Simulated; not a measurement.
Species: Nb II. Configuration: [Kr] 4d3 5p1 (not the ground configuration).

Calculated with a radial shooting solver on a logarithmic mesh with Libxc functionals: scalar-relativistic Kohn-Sham, PBE, spin-polarised, spherical densities, finite nucleus; open shells are filled with parallel spins first (spin-orbit coupling, left out, can overturn this in heavy ions); Fermi nuclear charge, rms radius 4.324 fm.

Energy parts (eV):
part                       energy
total                 -103926.673
kinetic                107004.389
electron-nucleus      -249972.465
Hartree                 42264.232
exchange-correlation    -3222.829

Orbitals (lengths in bohr, moments of r in powers of bohr; <r^-3> diverges for s and p1/2):
orbital  occ.  eigenvalue (eV)  <r^-3>   <1/r>      <r>
1s up       1        -18818.40       -   42.40  0.03609
1s down     1        -18818.40       -   42.40  0.03609
2s up       1        -2641.413       -   9.526   0.1581
2s down     1        -2641.122       -   9.526   0.1580
2p up       3        -2359.660    2346   9.272   0.1377
2p down     3        -2359.440    2346   9.272   0.1377
3s up       1        -449.4907       -   3.252   0.4432
3s down     1        -449.3286       -   3.252   0.4432
3p up       3        -357.4000   384.0   3.091   0.4458
3p down     3        -357.2180   383.8   3.091   0.4458
3d up       5        -206.9053   50.51   2.854   0.4331
3d down     5        -206.6261   50.49   2.854   0.4329
4s up       1         -69.5538       -   1.171    1.159
4s down     1         -67.7647       -   1.180    1.151
4p up       3         -45.6528   52.17   1.032    1.297
4p down     3         -43.6182   53.49   1.042    1.287
4d up       3         -13.2499   3.410  0.6980    1.906
4d down     0         -10.8606   3.500  0.7031    1.899
5p up       1          -7.5382   5.117  0.3220    3.955

The highest occupied level is 5p up at -7.538 eV. The configuration is held as typed, so some empty levels lie below it. The density falls to 0.001 e/bohr^3 at r = 4.61 bohr. Spin moment in Bohr magnetons: 4. The spin density at the nucleus is -2.494 e/bohr^3 (1s -0.039, 2s -0.497, 3s 0.324, 4s -2.282). The electron density at the nucleus is 8.407e+04 e/bohr^3 (large components only).

The run behind this took 0.24 s (wall time) on one thread (processor not recorded).
